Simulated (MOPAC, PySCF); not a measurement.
C$_{2}$H$_{2}$N$_{2}$, SMILES `C=NC#N`, neutral singlet in the gas phase. 

Cartesian coordinates (Å):
SMILES: N(C#N)=C
```xyz
6

C     -0.8950    -0.0973     0.4427
N      0.3264     0.0580     0.7620
C      1.2729     0.1423    -0.1776
N      2.1662     0.2272    -0.9071
H     -1.6262    -0.1606     1.2423
H     -1.2443    -0.1697    -0.5878
```
Charge 0, spin multiplicity 1.

All levels are single points at this geometry (B3LYP-D3(BJ)/def2-TZVP); Pople sets use spherical d functions. Orbital energies aren't observables, and empty levels follow the basis.

| level | HOMO (eV) | LUMO (eV) | gap (eV) | dipole (D) | vertical IE, Delta-SCF (eV) |
|---|---|---|---|---|---|
| B3LYP-D3(BJ)/def2-TZVP in PySCF | -8.34 | -2.77 | 5.56 | 4.52 | 10.96 |
| PBE-D3(BJ)/def2-TZVP in PySCF | -7.16 | -3.56 | 3.61 | 4.31 | 10.77 |
| B3LYP/3-21G in PySCF | -7.75 | -2.21 | 5.54 | 4.02 | – |
| B3LYP/6-311+G** in PySCF | -8.38 | -2.84 | 5.54 | 4.56 | – |
| B3LYP/6-31G* in PySCF | -8.02 | -2.38 | 5.65 | 4.30 | 10.79 |
| BP86/6-31G* in PySCF | -6.97 | -3.31 | 3.66 | 4.14 | – |
| M06-2X/6-31G* in PySCF | -9.69 | -1.16 | 8.53 | 4.38 | – |
| PBE/6-31G* in PySCF | -6.85 | -3.20 | 3.64 | 4.11 | 10.61 |
| HF/6-31G* in PySCF | -11.69 | 1.94 | 13.63 | 5.05 | – |
| AM1 in MOPAC | -11.26 | -0.39 | 10.87 | 3.61 | – |
| PM3 in MOPAC | -10.76 | -0.61 | 10.15 | 3.55 | – |
| PM6 in MOPAC | -11.00 | -1.03 | 9.98 | 4.25 | – |
| PM7 in MOPAC | -11.26 | -1.11 | 10.15 | 4.46 | – |
